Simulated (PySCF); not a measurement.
Species: C8H8F2O.
SMILES: `FC(F)OC1=CC=CC12CC2`

Jobs on this species (19 atoms, 82 electrons) with PySCF (density fitting). Hardware of each: one thread, Intel Xeon 6975P-C (x86_64), shared host. The host was shared with other jobs, so the times are rough. Peak memory is the resident size of the whole Python process, interpreter and libraries included.

| level and settings | work | basis functions | SCF cycles | wall time | peak memory |
| --- | --- | --- | --- | --- | --- |
| PBE0/pcSseg-1, IEF-PCM acetonitrile | shieldings, ring-centre shieldings, charges and field gradients | 227 | ? | ? | ? |
| PBE0-D3(BJ)/def2-SVP, grid level 1 | geometry optimisation from a GFN2-xTB start | 194 | 57 | 2.0 min | 0.86 GiB |
| PBE0/pcSseg-1, IEF-PCM dimethylsulfoxide | shieldings, ring-centre shieldings | 227 | 14 | 39 s | 1.2 GiB |

Task: Fill in the missing figures.

Result: 
- PBE0/pcSseg-1, IEF-PCM acetonitrile; shieldings, ring-centre shieldings, charges and field gradients: 42 s, 1.1 GiB, 14 SCF cycles

Task: What do all jobs in the table cost together?

Result: About 3.4 min; the longest takes about 60 % of that, and about 3.1 times as long as the shortest.
